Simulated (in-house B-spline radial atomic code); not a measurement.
The outermost shell (largest non-relativistic mean radius) with and without relativity; Dirac values are averaged over j. Computed with a B-spline radial code for spherical atoms: non-relativistic Hartree-Fock and Dirac-Hartree-Fock, averages of the configuration (point nuclei without relativity, finite nuclei with it).

For ions that NIST doesn't list, the configuration is carried over from the isoelectronic series.

```tsv
ion	configuration	outermost shell	radius non-relativistic (bohr)	radius Dirac (bohr)	radius change (%)	level non-relativistic (eV)	level Dirac (eV)	spin-orbit splitting (eV)
Be2+	1s2	1s	0.41414	0.41404	-0.024894	-154.210	-154.24	-
B2+	[He] 2s1	?	?	?	?	?	?	?
Ga2+	[Ar] 3d10 4s1	?	?	?	?	?	?	?
Mo2+	[Kr] 4d4	4d	1.6981	1.7159	1.0511	-26.623	-26.217	0.22923
Xe2+	[Kr] 4d10 5s2 5p4	?	?	?	?	?	?	?
Nd2+	[Xe] 4f4	5p	1.7673	1.7287	-2.182	-39.541	-40.466	3.265
Pm2+	[Xe] 4f5	5p	1.7357	1.6947	-2.3615	-40.288	-41.338	3.5231
Re2+	[Xe] 4f14 5d5	5d	1.7325	1.7672	2.0015	-27.530	-26.521	0.90843
At2+	[Xe] 4f14 5d10 6s2 6p3	6p	2.4455	2.3609	-3.4597	-26.802	-27.466	3.9399
Ac2+	[Rn] 7s1	7s	4.2264	3.8486	-8.9403	-15.155	-16.677	-
Cf2+	[Rn] 5f10	6p	1.7737	1.6361	-7.7598	-40.564	-45.819	14.44
Ds2+	[Rn] 5f14 6d6 7s2	7s	2.9752	2.368	-20.408	-22.159	-29.425	-
```

Question: Fill in the row of B2+.

Answer: outermost shell: 2s; radius non-relativistic (bohr): 1.6361; radius Dirac (bohr): 1.6355; radius change (%): -0.034028; level non-relativistic (eV): -37.820; level Dirac (eV): -37.831.

Question: Fill in the row of Ga2+.

Answer: outermost shell: 4s; radius non-relativistic (bohr): 2.1787; radius Dirac (bohr): 2.1471; radius change (%): -1.4497; level non-relativistic (eV): -29.269; level Dirac (eV): -29.728.

Question: Fill in the row of Xe2+.

Answer: outermost shell: 5p; radius non-relativistic (bohr): 2.1285; radius Dirac (bohr): 2.1041; radius change (%): -1.1469; level non-relativistic (eV): -31.127; level Dirac (eV): -31.321; spin-orbit splitting (eV): 1.6035.

Time and hardware: 24 timed runs behind this needed 0.01 to 3.3 s of wall time each (median 0.26 s), on one thread (processor not recorded).
